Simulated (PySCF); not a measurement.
PySCF input (M06-L/def2-TZVPD):

```python
from pyscf import gto, scf, dft

mol = gto.M(
    atom='''
    Cs   -0.00000000   -0.00000000   -0.52534792
    F     0.00000000    0.00000000    3.21045949
    ''',
    basis='def2-tzvpd',
    ecp='def2-tzvp',
    charge=1,
    spin=1,
    symmetry='C2v',
    verbose=4,
)

mf = dft.UKS(mol, xc='m06l').density_fit(auxbasis='def2-universal-jkfit')
mf.grids.level = 4
mf.conv_tol = 1e-9
mf.max_cycle = 100
mf.max_memory = 1500
mf.kernel()
if not mf.converged:
    mf = mf.newton()
    mf.kernel(mf.make_rdm1())
mf.analyze()
```

Output:

```
ECP def2-tzvp not found for  F
PySCF version 2.14.0

[INPUT] verbose = 4
[INPUT] num. atoms = 2
[INPUT] num. electrons = 17
[INPUT] charge = 1
[INPUT] spin (= nelec alpha-beta = 2S) = 1
[INPUT] symmetry C2v subgroup None
[INPUT] Mole.unit = angstrom
[INPUT] Symbol           X                Y                Z      unit          X                Y                Z       unit  Magmom
[INPUT]  1 Cs     0.000000000000   0.000000000000  -0.525347920000 AA    0.000000000000   0.000000000000  -0.992763688910 Bohr   0.0
[INPUT]  2 F      0.000000000000   0.000000000000   3.210459490000 AA    0.000000000000   0.000000000000   6.066889170111 Bohr   0.0

nuclear repulsion = 11.4736519794311
point group symmetry = Coov, use subgroup C2v
symmetry origin: [ 0.00000000e+00  0.00000000e+00 -5.61012437e-09]
symmetry axis x: [1. 0. 0.]
symmetry axis y: [0. 1. 0.]
symmetry axis z: [0. 0. 1.]
num. orbitals of irrep A1 = 33
num. orbitals of irrep A2 = 7
num. orbitals of irrep B1 = 16
num. orbitals of irrep B2 = 16
number of shells = 26
number of NR pGTOs = 98
number of NR cGTOs = 72
basis = def2-tzvpd
ecp = def2-tzvp

******** <class 'pyscf.df.df_jk.DFSymAdaptedUKS'> ********
method = DFSymAdaptedUKS
initial guess = minao
damping factor = 0
level_shift factor = 0
DIIS = <class 'pyscf.scf.diis.CDIIS'>
diis_start_cycle = 1
diis_space = 8
diis_damp = 0
SCF conv_tol = 1e-09
SCF conv_tol_grad = None
SCF max_cycles = 100
direct_scf = False
number electrons alpha = 9  beta = 8
XC library pyscf.dft.libxc version 7.1.2
    S. Lehtola, C. Steigemann, M. J. T. Oliveira, and M. A. L. Marques,  SoftwareX 7, 1–5 (2018)
XC functionals = m06l
    Y. Zhao and D. G. Truhlar,  J. Chem. Phys. 125, 194101 (2006)
    Y. Zhao and D. G. Truhlar,  J. Chem. Phys. 125, 194101 (2006)
    Y. Zhao and D. G. Truhlar,  Theor. Chem. Acc. 120, 215 (2008)
radial grids:
    Treutler-Ahlrichs [JCP 102, 346 (1995); DOI:10.1063/1.469408] (M4) radial grids

becke partition: Becke, JCP 88, 2547 (1988); DOI:10.1063/1.454033
pruning grids: <function nwchem_prune>
grids dens level: 4
symmetrized grids: C2v
atomic radii adjust function: <function treutler_atomic_radii_adjust>
small_rho_cutoff = 0
Freeze 0 electrons in irreps []
[...]
beta  HOMO (B1) = -0.52626541388651  LUMO (B2) = -0.426206581520647
  HOMO = -0.526265413887  LUMO = -0.426206581521  gap/eV = 2.72274
Extra cycle  E= -119.756470590056  delta_E=    0  |g|= 1.79e-07  |ddm|= 3.85e-07
converged SCF energy = -119.756470590056  <S^2> = 0.75345009  2S+1 = 2.0034471
**** SCF Summaries ****
Total Energy =                        -119.756470590056324
Nuclear Repulsion Energy =              11.473651979431137
One-electron Energy =                 -192.291892163211173
Two-electron Energy =                   61.061769593723710
Two-electron Coulomb Energy =           74.487443525497042
DFT Exchange-Correlation Energy =      -13.425673931773336
HOMO-LUMO gap [eV] =                     2.722739512217960
Wave-function symmetry = B2
alpha occupancy for each irrep:     A1   A2   B1   B2
                                     5    0    2    2
beta  occupancy for each irrep:     A1   A2   B1   B2
                                     5    0    2    1
**** MO energy ****
alpha MO #1 (A1 #1), energy= -24.7380601867031 occ= 1
alpha MO #2 (A1 #2), energy= -1.35381510155956 occ= 1
alpha MO #3 (A1 #3), energy= -1.20216912028035 occ= 1
alpha MO #4 (B2 #1), energy= -0.693020716228693 occ= 1
alpha MO #5 (B1 #1), energy= -0.692902547116609 occ= 1
alpha MO #6 (A1 #4), energy= -0.692350800424222 occ= 1
alpha MO #7 (B2 #2), energy= -0.652486639818971 occ= 1
alpha MO #8 (A1 #5), energy= -0.569913106608723 occ= 1
alpha MO #9 (B1 #2), energy= -0.567226437044403 occ= 1
alpha MO #10 (A1 #6), energy= -0.177500738227879 occ= 0
alpha MO #11 (B2 #3), energy= -0.134941463887845 occ= 0
alpha MO #12 (B1 #3), energy= -0.133852240526184 occ= 0
alpha MO #13 (A1 #7), energy= -0.132904985175797 occ= 0
alpha MO #14 (A2 #1), energy= -0.132873726725472 occ= 0
alpha MO #15 (A1 #8), energy= -0.127902178505937 occ= 0
alpha MO #16 (B2 #4), energy= -0.117079656683492 occ= 0
alpha MO #17 (B1 #4), energy= -0.115838511178184 occ= 0
alpha MO #18 (A1 #9), energy= -0.113317745263466 occ= 0
alpha MO #19 (A1 #10), energy= -0.0634529244164877 occ= 0
alpha MO #20 (A1 #11), energy= -0.0484267791548433 occ= 0
alpha MO #21 (B2 #5), energy= -0.0477751098954915 occ= 0
alpha MO #22 (B1 #5), energy= -0.0445303039103597 occ= 0
alpha MO #23 (A1 #12), energy= -0.0424288026876997 occ= 0
alpha MO #24 (A2 #2), energy= -0.0420614040097139 occ= 0
alpha MO #25 (B2 #6), energy= -0.0318436622692801 occ= 0
alpha MO #26 (B1 #6), energy= -0.0311436948687694 occ= 0
alpha MO #27 (A1 #13), energy= -0.0310431355814212 occ= 0
alpha MO #28 (B2 #7), energy= 0.0111819593919161 occ= 0
alpha MO #29 (B1 #7), energy= 0.0223311235987741 occ= 0
alpha MO #30 (A1 #14), energy= 0.039214767552096 occ= 0
alpha MO #31 (A1 #15), energy= 0.11781012670966 occ= 0
alpha MO #32 (A1 #16), energy= 0.164657070719426 occ= 0
alpha MO #33 (A2 #3), energy= 0.164705476212452 occ= 0
alpha MO #34 (B2 #8), energy= 0.165085543041896 occ= 0
alpha MO #35 (B1 #8), energy= 0.165654307319973 occ= 0
alpha MO #36 (A1 #17), energy= 0.202905672328676 occ= 0
alpha MO #37 (A1 #18), energy= 0.271896893604643 occ= 0
alpha MO #38 (A1 #19), energy= 0.307620420159812 occ= 0
alpha MO #39 (B2 #9), energy= 0.332014730906795 occ= 0
alpha MO #40 (B1 #9), energy= 0.332665842235551 occ= 0
alpha MO #41 (A1 #20), energy= 0.362108746107499 occ= 0
alpha MO #42 (A2 #4), energy= 0.3639765390456 occ= 0
alpha MO #43 (B2 #10), energy= 0.383404748354578 occ= 0
alpha MO #44 (B1 #10), energy= 0.384194171337947 occ= 0
alpha MO #45 (A1 #21), energy= 0.490267943557953 occ= 0
alpha MO #46 (B2 #11), energy= 0.56253924070713 occ= 0
alpha MO #47 (B1 #11), energy= 0.572643592553788 occ= 0
alpha MO #48 (A1 #22), energy= 0.580249301802212 occ= 0
alpha MO #49 (A1 #23), energy= 0.762030026526773 occ= 0
alpha MO #50 (A1 #24), energy= 1.99801769165902 occ= 0
alpha MO #51 (A2 #5), energy= 2.00593448978585 occ= 0
alpha MO #52 (B2 #12), energy= 2.01897841414289 occ= 0
alpha MO #53 (B1 #12), energy= 2.07561877679857 occ= 0
alpha MO #54 (A1 #25), energy= 2.10748457424135 occ= 0
alpha MO #55 (B2 #13), energy= 3.09314868823658 occ= 0
alpha MO #56 (B1 #13), energy= 3.17319045760611 occ= 0
alpha MO #57 (A1 #26), energy= 3.1771054289326 occ= 0
alpha MO #58 (A1 #27), energy= 3.81923705552796 occ= 0
alpha MO #59 (B2 #14), energy= 6.72555797985048 occ= 0
alpha MO #60 (A1 #28), energy= 6.73660483693936 occ= 0
alpha MO #61 (B1 #14), energy= 6.73763743985329 occ= 0
alpha MO #62 (A2 #6), energy= 6.77206789785947 occ= 0
alpha MO #63 (B2 #15), energy= 6.77212388307228 occ= 0
alpha MO #64 (B1 #15), energy= 6.83030342631456 occ= 0
alpha MO #65 (A1 #29), energy= 6.83101760215514 occ= 0
alpha MO #66 (A1 #30), energy= 8.24972650856352 occ= 0
alpha MO #67 (A2 #7), energy= 8.26732212328815 occ= 0
alpha MO #68 (B2 #16), energy= 8.27614232995203 occ= 0
alpha MO #69 (B1 #16), energy= 8.3550887384623 occ= 0
alpha MO #70 (A1 #31), energy= 8.37271493263127 occ= 0
alpha MO #71 (A1 #32), energy= 19.5905910622863 occ= 0
alpha MO #72 (A1 #33), energy= 56.7809867408716 occ= 0
beta  MO #1 (A1 #1), energy= -24.708543615566 occ= 1
beta  MO #2 (A1 #2), energy= -1.22199008210578 occ= 1
beta  MO #3 (A1 #3), energy= -1.20218154048252 occ= 1
beta  MO #4 (B2 #1), energy= -0.693011603762375 occ= 1
beta  MO #5 (B1 #1), energy= -0.692897916241154 occ= 1
beta  MO #6 (A1 #4), energy= -0.69230699830274 occ= 1
beta  MO #7 (A1 #5), energy= -0.529214668024252 occ= 1
beta  MO #8 (B1 #2), energy= -0.52626541388651 occ= 1
beta  MO #9 (B2 #2), energy= -0.426206581520647 occ= 0
beta  MO #10 (A1 #6), energy= -0.177160548286038 occ= 0
beta  MO #11 (B1 #3), energy= -0.133447515166415 occ= 0
beta  MO #12 (B2 #3), energy= -0.133348559391529 occ= 0
beta  MO #13 (A2 #1), energy= -0.132914004731916 occ= 0
beta  MO #14 (A1 #7), energy= -0.132872222286496 occ= 0
beta  MO #15 (A1 #8), energy= -0.127825779169749 occ= 0
beta  MO #16 (B1 #4), energy= -0.116739286241865 occ= 0
beta  MO #17 (B2 #4), energy= -0.115513827989967 occ= 0
beta  MO #18 (A1 #9), energy= -0.112375395770722 occ= 0
beta  MO #19 (A1 #10), energy= -0.0639237303470892 occ= 0
beta  MO #20 (B1 #5), energy= -0.0485081076418593 occ= 0
beta  MO #21 (A1 #11), energy= -0.0479118278561326 occ= 0
beta  MO #22 (B2 #5), energy= -0.0433541548918546 occ= 0
beta  MO #23 (A2 #2), energy= -0.0411082592812029 occ= 0
beta  MO #24 (A1 #12), energy= -0.0408533700104386 occ= 0
beta  MO #25 (A1 #13), energy= -0.0313920708677144 occ= 0
beta  MO #26 (B2 #6), energy= -0.0305995088516229 occ= 0
beta  MO #27 (B1 #6), energy= -0.0300994453498789 occ= 0
beta  MO #28 (B1 #7), energy= 0.0202710808372613 occ= 0
beta  MO #29 (B2 #7), energy= 0.0297251791781215 occ= 0
beta  MO #30 (A1 #14), energy= 0.0364776769032744 occ= 0
```
